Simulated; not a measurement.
Reactions of C2H8InN, SMILES `[CH3][In]([CH3])[NH2]`.

Calculated with an electronic-structure code (gas phase, PBE0-D4/def2-TZVP geometries, no zero-point term in ΔE). CBS: MP2 limit from def2 TZ/QZ plus the TZ coupled-cluster correction, frozen cores. This one scheme is used for every species. Functionals use def2-TZVPP. def2 core potentials past Kr. For Br, Ge, In, Te, Ti outer-core shells are correlated without core-valence functions, which leaves a few kJ/mol of doubt a bond. Scalar relativity is left out up to krypton. Each species was taken in one conformer, which may not be the lowest.

```tsv
reaction	r2SCAN-D4 (kJ/mol)	MP2/CBS(def2) (kJ/mol)	PBE-D4 (kJ/mol)	CCSD(T)/CBS(def2) (kJ/mol)
`[CH3][In]([CH3])[NH2]` + `CC(C)(C)N([SiH3])[SiH3]` → `[CH3][In]([CH3])[C](C)(C)C` + `NN([SiH3])[SiH3]`	176	184	163	178
`[CH3][In]([CH3])[NH2]` + `[SiH3][SiH2][TeH]` → `[CH3][In]([NH2])[SiH2][TeH]` + `C[SiH3]`	-57	-57	-53	-54
`[CH3][In]([CH3])[NH2]` + `CC1=CC(C(F)(F)F)=[O+][Ti-]([OH])([OH])([OH])[O]1` → `CC1=CC(C(F)(F)F)=[O+][In-]([CH3])([CH3])[O]1` + `[NH2][Ti]([OH])([OH])[OH]`	-31	-38	-32	-33
`[CH3][In]([CH3])[NH2]` + `FC1C=C1Br` → `[CH3][In]([NH2])[Br]` + `CC1=CC1F`	-209	-208	-196	-208
`[CH3][In]([CH3])[NH2]` + `CCC(=O)OC` → `C[O][In]([CH3])[NH2]` + `CCC(C)=O`	16	7	16	6
`[CH3][In]([CH3])[NH2]` + `OB1CS1` → `[CH3][In]([NH2])[OH]` + `CB1CS1`	42	38	42	39
`[CH3][In]([CH3])[NH2]` + `C=C=C[CH2][GeH3]` → `[CH3][In]([NH2])[GeH3]` + `C=C=CCC`	-53	-43	-54	-47
```

Largest T1 diagnostic: 0.024, for `[NH2][Ti]([OH])([OH])[OH]`.

Wall-clock times of runs on species here (7 to 23 atoms): PBE-D4/def2-TZVPP single point (22 runs), 0.75 to 13 s each on 2 to 11 threads, plus one NVIDIA H100 GPU for 8 of the runs; PBE0-D4/def2-TZVP vibrational analysis (16 runs), 18 s to 3.1 min each on 2 to 4 threads, plus one NVIDIA H100 GPU for 4 of the runs. They ran on various AMD EPYC, Arm Neoverse and Intel Xeon processors (where recorded). Some hosts and some GPUs were shared, so the times are rough. The program was a development build.
